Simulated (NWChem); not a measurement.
```
               SMILES    formula       geometry optimised at
-  ------------------  ---------  --------------------------
A     F/C=C(/F)[SiH3]   C2H4F2Si               PBE0/def2-SVP
B   [Au](<-[OH2])[O]C    CH5AuO2               PBE0/def2-SVP
C   C(=C(\F)[SiH3])/C    C3H7FSi               PBE0/def2-SVP
D  Cl[Si@H]1OC[SiH2]1  CH5ClOSi2  B3LYP/6-31G* (spherical d)
```

**Question.** Rank by dipole moment, lowest first, as NWChem gives it at PW91/def2-SVP; def2 core potentials past Kr. Flexible species stand in one conformer each, which need not be the lowest.

**Answer.** A (0.22 D), C (1.55 D), D (2.20 D), B (5.67 D)
